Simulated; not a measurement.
The californium ion Cf69+, 29 electrons, occupied as [Ar] 3d10 4s1. Calculated with a radial shooting solver on a logarithmic mesh with Libxc functionals: scalar-relativistic Kohn-Sham, PBE, spin-polarised, spherical densities, finite nucleus; open shells are filled with parallel spins first (spin-orbit coupling, left out, can overturn this in heavy ions); Fermi nuclear charge, rms radius 5.84 fm (estimated from 0.836 A^(1/3) + 0.57 fm).

Unscreened Slater integrals over Kohn-Sham orbitals (eV). They are taken over the spin-up orbitals.

\begin{tabular}{lr}
integral & value \\ \hline
F0(4s,4s) & 94.232 \\
F0(4s,3d) & 117.08 \\
G2(4s,3d) & 11.988 \\
F0(4s,3p) & 115.04 \\
G1(4s,3p) & 12.318 \\
F0(4s,3s) & 115.80 \\
G0(4s,3s) & 9.3979 \\
F0(3d,3d) & 199.03 \\
F2(3d,3d) & 102.32 \\
F4(3d,3d) & 66.056 \\
F0(3d,3p) & 186.51 \\
F2(3d,3p) & 89.648 \\
G1(3d,3p) & 97.269 \\
G3(3d,3p) & 64.648 \\
F0(3d,3s) & 190.15 \\
G2(3d,3s) & 80.991 \\
F0(3p,3p) & 179.50 \\
F2(3p,3p) & 89.285 \\
F0(3p,3s) & 182.18 \\
G1(3p,3s) & 118.87 \\
F0(3s,3s) & 185.38 \\
\end{tabular}

Time and hardware: the run behind this took 0.17 s of wall time on one thread (processor not recorded).
